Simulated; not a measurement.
This geometry of CH$_{7}$BO$_{2}$ (11 atoms, charge 0, multiplicity 1) is a first-order saddle point.

Theory: RKS PBE/def2-mTZVP.

```xyz
11
Properties=species:S:1:pos:R:3
B 0.177 0.205 0.385
O -0.760 -0.522 1.443
H -1.588 -0.822 1.022
H 1.334 -0.081 0.578
H -0.267 0.108 -0.735
O -0.205 1.574 1.035
C 0.822 2.290 1.745
H 1.335 1.640 2.472
H 1.560 2.668 1.025
H 0.355 3.138 2.265
H -0.821 0.685 1.673
```

Task: Which two structures does it join? (They come from a converged band through this point; their orientation in space is the band's.)

Result: Bonds broken: B1–O2, O6–H11. Bonds formed: O2–H11. CH7BO2 becomes CH5BO + H2O.

Initial state:

```xyz
11
Properties=species:S:1:pos:R:3
B 0.042 -0.036 0.463
O -0.842 -0.965 1.051
H -1.716 -0.949 0.623
H 1.206 -0.219 0.752
H -0.226 0.441 -0.619
O -0.277 1.458 1.524
C 0.843 2.365 1.673
H 1.743 1.827 2.005
H 1.023 2.794 0.681
H 0.584 3.165 2.379
H -0.440 1.002 2.376
```

Final state:

```xyz
11
Properties=species:S:1:pos:R:3
B 0.232 0.556 0.263
O -1.087 -0.379 1.839
H -1.104 -1.293 1.495
H 1.169 -0.136 0.587
H -0.524 0.228 -0.620
O 0.182 1.876 0.620
C 1.079 2.397 1.604
H 1.931 1.719 1.774
H 1.450 3.373 1.259
H 0.542 2.540 2.555
H -1.930 0.004 1.531
```

Task: How far does it lie above each of them?

Result: 12.1 kcal/mol above the first and 11.5 kcal/mol above the second. This is the barrier of this one path; another mechanism may lie lower. The orbitals stay closed-shell, which can raise the energy where a bond breaks towards radicals; this wasn't checked here.

The run took 3.7 min on 2 threads of AMD EPYC 7R43 64-Core Processor (Zen 3), on a shared host, peak memory 0.2 GiB.
